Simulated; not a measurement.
The numbers below are computed, except where a source is named.
Ionisation ladder of tungsten, from W XXXVII to W XLVIII. Each ion is in the ground configuration listed by NIST, and IE = E(next ion) - E(this ion). Code: a radial shooting solver on a logarithmic mesh with Libxc functionals. Model: scalar-relativistic Kohn-Sham, LDA (Slater exchange, Perdew-Wang correlation), spin-polarised, spherical densities, point nucleus; open shells are filled with parallel spins first (spin-orbit coupling, left out, can overturn this in heavy ions).

W XXXVII: configuration [Kr] 4d2; E (hartree) -15380.1272; IE, Delta-SCF (eV) 1557.0; -e(HOMO) (eV) 1531.0; HOMO 4d up; IE, NIST (eV) 1569; kind semi-emp.; error (eV) -12.1
W XXXVIII: configuration [Kr] 4d1; E (hartree) -15322.9086; IE, Delta-SCF (eV) 1610.7; -e(HOMO) (eV) 1584.5; HOMO 4d up; IE, NIST (eV) 1622; kind semi-emp.; error (eV) -11.0
W XXXIX: configuration [Kr]; E (hartree) -15263.7165; IE, Delta-SCF (eV) 1858.8; -e(HOMO) (eV) 1833.1; HOMO 4p; IE, NIST (eV) 1830; kind semi-emp.; error (eV) +29.0
W XL: configuration [Ar] 3d10 4s2 4p5; E (hartree) -15195.4059; IE, Delta-SCF (eV) 1912.3; -e(HOMO) (eV) 1886.7; HOMO 4p down; IE, NIST (eV) 1883; kind semi-emp.; error (eV) +29.4
W XLI: configuration [Ar] 3d10 4s2 4p4; E (hartree) -15125.1294; IE, Delta-SCF (eV) 1965.3; -e(HOMO) (eV) 1940.0; HOMO 4p down; IE, NIST (eV) 1941; kind semi-emp.; error (eV) +24.7
W XLII: configuration [Ar] 3d10 4s2 4p3; E (hartree) -15052.9048; IE, Delta-SCF (eV) 2032.2; -e(HOMO) (eV) 2005.7; HOMO 4p up; IE, NIST (eV) 1995; kind semi-emp.; error (eV) +37.4
W XLIII: configuration [Ar] 3d10 4s2 4p2; E (hartree) -14978.2233; IE, Delta-SCF (eV) 2087.1; -e(HOMO) (eV) 2060.7; HOMO 4p up; IE, NIST (eV) 2149; kind semi-emp.; error (eV) -62.0
W XLIV: configuration [Ar] 3d10 4s2 4p1; E (hartree) -14901.5255; IE, Delta-SCF (eV) 2141.4; -e(HOMO) (eV) 2115.4; HOMO 4p up; IE, NIST (eV) 2210; kind semi-emp.; error (eV) -68.6
W XLV: configuration [Ar] 3d10 4s2; E (hartree) -14822.8322; IE, Delta-SCF (eV) 2364.0; -e(HOMO) (eV) 2338.6; HOMO 4s; IE, NIST (eV) 2355; kind semi-emp.; error (eV) +9.5
W XLVI: configuration [Ar] 3d10 4s1; E (hartree) -14735.9570; IE, Delta-SCF (eV) 2424.9; -e(HOMO) (eV) 2399.5; HOMO 4s up; IE, NIST (eV) 2414.1; kind semi-emp.; error (eV) +10.8
W XLVII: configuration [Ar] 3d10; E (hartree) -14646.8428; IE, Delta-SCF (eV) 4078.7; -e(HOMO) (eV) 4017.8; HOMO 3d; IE, NIST (eV) 4057; kind exp.; error (eV) +21.7
W XLVIII: configuration [Ar] 3d9; E (hartree) -14496.9551; IE, Delta-SCF (eV) 4205.2; -e(HOMO) (eV) 4143.8; HOMO 3d down; IE, NIST (eV) 4180; kind semi-emp.; error (eV) +25.2

Reference values: NIST Atomic Spectra Database (exp. = measured, semi-emp. = semi-empirical, theory = theoretical value adopted there). Errors are taken from the NIST values before rounding. The ionisation energy per charge of the ion left behind rises most, in proportion, at W XLVII ([Ar] 3d10), from 52.716 to 86.780 eV. Against the entries that are not theoretical the mean signed error is +0.1 % and the largest -3.1 %. Open shells are spherical and high-spin; term and fine-structure splittings are not resolved. Spin-orbit splitting is averaged out at the scalar-relativistic level.

Run times: 13 timed runs behind this needed 0.15 to 3.7 s of wall time each (median 0.2 s), on one thread (processor not recorded).
